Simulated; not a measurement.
Hs+, 107 electrons, occupied as [Rn] 5f14 6d5 7s2. All-electron calculation, scalar-relativistic Kohn-Sham, PBE, spin-polarised, spherical densities, finite nucleus; open shells are filled with parallel spins first (spin-orbit coupling, left out, can overturn this in heavy ions); Fermi nuclear charge, rms radius 5.97 fm (estimated from 0.836 A^(1/3) + 0.57 fm). Program: a radial shooting solver on a logarithmic mesh with Libxc functionals.

Normalised radial functions P(r) = r R(r), r in bohr:

r            6p up  6p down    7p up
0.0005463   0.0019   0.0019   0.0006
0.0007524   0.0031   0.0032   0.0010
0.001044    0.0052   0.0053   0.0016
0.001438    0.0084   0.0086   0.0026
0.001981    0.0136   0.0139   0.0043
0.00275     0.0222   0.0226   0.0069
0.003787    0.0353   0.0359   0.0110
0.005215    0.0551   0.0561   0.0172
0.007181    0.0838   0.0852   0.0262
0.009969    0.1231   0.1252   0.0384
0.01373     0.1675   0.1703   0.0523
0.01891     0.2048   0.2083   0.0639
0.02625     0.2074   0.2109   0.0647
0.03614     0.1368   0.1391   0.0426
0.04977    -0.0252  -0.0256  -0.0080
0.06854    -0.2202  -0.2240  -0.0688
0.09515    -0.2768  -0.2815  -0.0862
0.131      -0.0364  -0.0370  -0.0108
0.1805      0.3283   0.3340   0.1028
0.2505      0.3025   0.3075   0.0925
0.345      -0.2485  -0.2532  -0.0808
0.4751     -0.5648  -0.5739  -0.1716
0.6542     -0.0183  -0.0160   0.0145
0.9082      0.8233   0.8378   0.2591
1.251       1.0378   1.0411   0.2108
1.722       0.6695   0.6570  -0.1258
2.391       0.2425   0.2349  -0.4842
3.293       0.0490   0.0481  -0.5944
4.535       0.0047   0.0048  -0.4500
6.245       0.0002   0.0002  -0.2132
8.669       0.0000   0.0000  -0.0545
11.94       0.0000   0.0000  -0.0071

6p up: eigenvalue -57.769 eV, 4 radial nodes at r = 0.0478, 0.135, 0.304, 0.659 bohr, <r> = 1.29 bohr, 90 % of the charge inside 1.86 bohr. 6p down: eigenvalue -55.460 eV, 4 radial nodes at r = 0.0478, 0.135, 0.304, 0.658 bohr, <r> = 1.28 bohr, 90 % of the charge inside 1.84 bohr. 7p up (empty): eigenvalue -7.590 eV, 5 radial nodes at r = 0.0477, 0.135, 0.302, 0.643, 1.55 bohr, <r> = 3.69 bohr, 90 % of the charge inside 5.41 bohr.

Cost: the run behind this needed 0.49 s of wall time on one thread of Arm Neoverse N1. The host was shared, so the time is rough.
